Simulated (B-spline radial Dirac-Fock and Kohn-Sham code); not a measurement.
## Ionisation of each subshell: Rn⁸⁰⁺

System: the Rn⁸⁰⁺ ion, [He] 2s2 2p2; nuclear rms radius 5.6915 fm (A = 222).

These are calculated numbers from a radial atomic solver; the model is relaxed Dirac-Fock hole states (ΔSCF) with Breit and QED corrections and a finite nucleus. The model has no electron correlation. Energies are counted from the vacuum level.

All terms are in eV, carry their sign (relaxation lowers the binding energy) and add up to the binding energy; ⟨r⟩ is the mean radius of the orbital in the initial state.

```
 subshell  −ε (Koopmans)  relaxation    Breit      QED  binding energy  ⟨r⟩ (bohr)
   K (1s)       108988.5      -13.25  -314.26  -204.14        108456.9       0.015
  L1 (2s)        26783.4       -1.26   -36.57   -34.89         26710.7       0.061
L2,3 (2p)        24463.6       -1.42   -36.40    -4.36         24421.5       0.058
```

For the deepest level, K (1s), the Breit terms make up -0.290 % of the binding energy, QED -0.188 % and orbital relaxation -0.012 %.

Going to the tabulated ground configuration of the next ion removes an electron from L2,3 (2p), computed at 24421.5 eV. NIST lists 26310 ± 150 eV as the ionisation energy of this species (theoretical), +1888.54 eV from the computed value. Where a p, d or f shell is open in either ion the computed value averages over both j values and all terms, while the table refers to the lowest levels; that difference holds spin-orbit splitting (largest in heavy or highly charged ions), term energies where several electrons share open shells, and correlation, and it can reach 10 % or more.
